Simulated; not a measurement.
Reactions of C3H6OS (`SCC1CO1`).

Gas-phase electronic energies from the program, PBE0-D4/def2-TZVP geometries. CCSD(T)/CBS adds triple-zeta CCSD(T) − MP2 to the extrapolated MP2 energy (def2 sets, frozen cores). This one scheme is used for every species. Functionals use def2-TZVPP. Triplets are unrestricted, without spin–orbit coupling. Elements past krypton have def2 core potentials. For Ge, Sn outer-core shells are correlated without core-valence functions, which leaves a few kJ/mol of doubt a bond. Scalar relativity is left out up to krypton. Each species was taken in one conformer, which may not be the lowest.

```
                                           reaction  CCSD(T)/CBS(def2) (kJ/mol)
      `SCC1CO1` + `[SiH3]S` → `[SiH3]SCS` + `C1CO1`                          32
             `SCC1CO1` + `CCl` → `ClCC1CO1` + CH₃SH                           1
                               `SCC1CO1` → `CCSC=O`                        -123
            `SCC1CO1` + `O=CO` → `O=COCC1CO1` + H₂S                           ?
           `SCC1CO1` → `[CH2]` (triplet) + `SC1CO1`                           ?
`SCC1CO1` + `[OH][GeH3]` → `[GeH3][O]C1CO1` + CH₃SH                           ?
                           `SCC1CO1` → `C/C(S)=C/O`                         -71
                             `SCC1CO1` → `CCC(=O)S`                        -143
                             `SCC1CO1` → `C=C(O)SC`                         -60
 `SCC1CO1` + `[OH][SnH3]` → `SC[O][SnH3]` + `C1CO1`                          50
```

Fill in the missing values. (Best estimate.)

Computed: `SCC1CO1` + `O=CO` → `O=COCC1CO1` + H₂S: +28.3 kJ/mol; `SCC1CO1` → `[CH2]` (triplet) + `SC1CO1`: +447.3 kJ/mol; `SCC1CO1` + `[OH][GeH3]` → `[GeH3][O]C1CO1` + CH₃SH: +34.1 kJ/mol.

Largest T1 diagnostic: 0.016, for `O=CO`.

Wall-clock times of runs on species here (3 to 13 atoms): PBE0-D4/def2-TZVPP single point (20 runs), 0.25 to 5.5 s each on 2 to 4 threads, plus one NVIDIA H100 GPU for one of the runs; CCSD(T)/def2-TZVPP single point (20 runs), 0.3 s to 7.9 min each on 2 to 4 threads, plus one NVIDIA H100 GPU for one of the runs. They ran on various AMD EPYC, Arm Neoverse and Intel Xeon processors (where recorded). Some hosts and some GPUs were shared, and the program was a development build.
